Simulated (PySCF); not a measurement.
AlH5O, neutral, multiplicity 1. Atoms are numbered in the order given.

```xyz
7

Al    -0.7862    -0.0160     0.0000
H     -1.2454     1.5050     0.0000
H     -0.8815    -0.8365     1.3694
H     -0.8815    -0.8365    -1.3694
O      1.2474     0.1237     0.0000
H      1.6251    -0.3071     0.7802
H      1.6251    -0.3071    -0.7802
```

Geometry optimised at TPSSh-D3(BJ)/def2-TZVP.

These are PySCF with C-PCM-PBE0/def2-SVP values and carry that method's errors.

The values are the electrostatic part of the solvation free energy, E(continuum) − E(gas) at the gas-phase geometry, in a cavity of scaled van der Waals radii (PySCF's table); cavitation and dispersion terms are not included. A continuum can't describe solvent molecules that bind to the metal. In vacuum the orbital gap is 7.20 eV. The dipole moment in vacuum is 4.73 D.

```csv
solvent,ε,ΔG(elec) (kcal/mol),dipole (D),gap (eV)
water,78.36,-13.7,5.57,8.22
ethylethanoate,5.99,…,…,…
2-propanol,19.26,-13.1,5.53,8.19
```

### Question
Fill in the missing entries. (The exact figures need the calculation; the answer reports its results.)

### Answer

- ethylethanoate, ΔG(elec) (kcal/mol): -11.3
- ethylethanoate, dipole (D): 5.41
- ethylethanoate, gap (eV): 8.09
